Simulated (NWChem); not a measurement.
System: C4H12Al2F2; SMILES of its parts [Al]([CH3])([F])[CH3].[F][Al]([CH3])[CH3]

```xyz
20

Al     0.0000     1.4243     0.0000
Al     0.0000    -1.4243     0.0000
F      0.0000     0.0000     1.1863
C      1.7490     2.2771     0.0000
H      1.8846     2.9215    -0.8849
H      2.5710     1.5429     0.0000
H      1.8846     2.9215     0.8849
C     -1.7490     2.2771     0.0000
H     -1.8846     2.9215    -0.8849
H     -1.8846     2.9215     0.8849
H     -2.5710     1.5429     0.0000
F      0.0000     0.0000    -1.1863
C      1.7490    -2.2771     0.0000
H      1.8846    -2.9215    -0.8849
H      1.8846    -2.9215     0.8849
H      2.5710    -1.5429     0.0000
C     -1.7490    -2.2771     0.0000
H     -1.8846    -2.9215    -0.8849
H     -2.5710    -1.5429     0.0000
H     -1.8846    -2.9215     0.8849
```
Atoms are numbered in this order, from 1.

All runs: NWChem. All runs use the structure optimised with PBE0/def2-SVP. Not confirmed as a minimum by frequencies.

For level Hartree-Fock/aug-cc-pVDZ:

orbital gap (eV): 11.55

Question: How do the values read with level Hartree-Fock/cc-pVDZ instead?

Answer: 
| Item | Result |
|---|---|
| orbital gap (eV) | 14.52 |
